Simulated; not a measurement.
Values are calculated unless marked as measured or tabulated.
Ba3+, 53 electrons, occupied as [Kr] 4d10 5s2 5p4.5 6p0.5 (fractional occupations, a model configuration). Code: a radial shooting solver on a logarithmic mesh with Libxc functionals. Model: Dirac Kohn-Sham, PBE, spin-unpolarised, spherical densities, finite nucleus; open shells are shared between the two j in proportion to 2j + 1; Fermi nuclear charge, rms radius 4.8378 fm.

Unscreened Slater integrals over Kohn-Sham orbitals (eV). Large and small components are both included. Empty in this configuration: 5d3/2.

F0(6p3/2,6p3/2): 5.9507
F2(6p3/2,6p3/2): 3.2737
F0(6p3/2,6p1/2): 6.0327
G2(6p3/2,6p1/2): 3.3024
F0(6p3/2,5p3/2): 7.3545
F2(6p3/2,5p3/2): 2.1943
G0(6p3/2,5p3/2): 0.43415
G2(6p3/2,5p3/2): 0.60951
F0(6p3/2,5p1/2): 7.3933
G2(6p3/2,5p1/2): 0.61782
F0(6p3/2,5d3/2): 7.0182
F2(6p3/2,5d3/2): 2.7439
G1(6p3/2,5d3/2): 1.2049
G3(6p3/2,5d3/2): 1.0528
F0(6p1/2,6p1/2): 6.1202
F0(6p1/2,5p3/2): 7.5330
G2(6p1/2,5p3/2): 0.62031
F0(6p1/2,5p1/2): 7.5736
G0(6p1/2,5p1/2): 0.44286
F0(6p1/2,5d3/2): 7.1785
G1(6p1/2,5d3/2): 1.3960
F0(5p3/2,5p3/2): 13.354
F2(5p3/2,5p3/2): 7.2657
F0(5p3/2,5p1/2): 13.597
G2(5p3/2,5p1/2): 7.3569
F0(5p3/2,5d3/2): 11.331
F2(5p3/2,5d3/2): 5.7086
G1(5p3/2,5d3/2): 6.7766
G3(5p3/2,5d3/2): 4.2391
F0(5p1/2,5p1/2): 13.859
F0(5p1/2,5d3/2): 11.460
G1(5p1/2,5d3/2): 6.4954
F0(5d3/2,5d3/2): 10.099
F2(5d3/2,5d3/2): 5.3908

Run time: the calculation behind this took 0.14 s (wall time) on one thread of Arm Neoverse V2. The host was shared with other jobs, which can slow a run.
